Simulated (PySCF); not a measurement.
C₂H₇BCl₂O (SMILES CB(Cl)Cl.CO), singlet, geometry from GFN2-xTB, atoms displaced at random by about 0.03 Å a coordinate; PBE/STO-3G, gradient in PySCF.

Here is a job for PySCF.
```python
from pyscf import gto, scf, dft

mol = gto.M(
    atom='''
B     0.06353331    0.20942143   -0.33065564
Cl    1.69895342   -0.30015507   -0.86581555
Cl    0.09094679    1.15809465    1.23326050
C    -0.94515705    0.74346023   -1.38120931
H    -1.91965698    1.05256856   -0.98563296
H    -1.09375544    0.10694833   -2.18969226
H    -0.46419011    1.69228883   -1.87971558
C    -1.87839809   -1.40416131    0.63902203
O    -0.53207190   -1.23749242    0.22556379
H    -2.53126902   -1.26878579   -0.21364251
H    -2.11754199   -0.57437103    1.31878483
H    -2.01036411   -2.30628727    1.17093356
H    -0.21746374   -1.90774350   -0.39069549
''',
    basis='sto-3g',
    verbose=3,
)

mf = dft.RKS(mol)
mf.xc = 'pbe'
mf.kernel()
g = mf.nuc_grad_method()
grad = g.kernel()
```

Task: What does PySCF print? Leave out banner, timings and long lists.

Result: 
```
converged SCF energy = -1088.02620734009
--------------- RKS gradients ---------------
         x                y                z
0 B     0.0182558341     0.0059998544    -0.0320436248
1 Cl    -0.0245630268     0.0121538604     0.0159593949
2 Cl     0.0014164715    -0.0139207122    -0.0153594626
3 C    -0.0232018107    -0.0809837941     0.0079629539
4 H     0.0035917855    -0.0016064656    -0.0040581543
5 H     0.0110330746     0.0400897070     0.0442029951
6 H     0.0198927754     0.0306591288    -0.0208315217
7 C     0.0253577550    -0.0383793349     0.0040547224
8 O    -0.0420650801    -0.0523983177    -0.0337944240
9 H     0.0220496309     0.0083779661     0.0190015337
10 H    -0.0048215259    -0.0092197079    -0.0086783085
11 H     0.0066477394     0.0456828187    -0.0177992232
12 H    -0.0136011319     0.0534115488     0.0414467766
----------------------------------------------
```
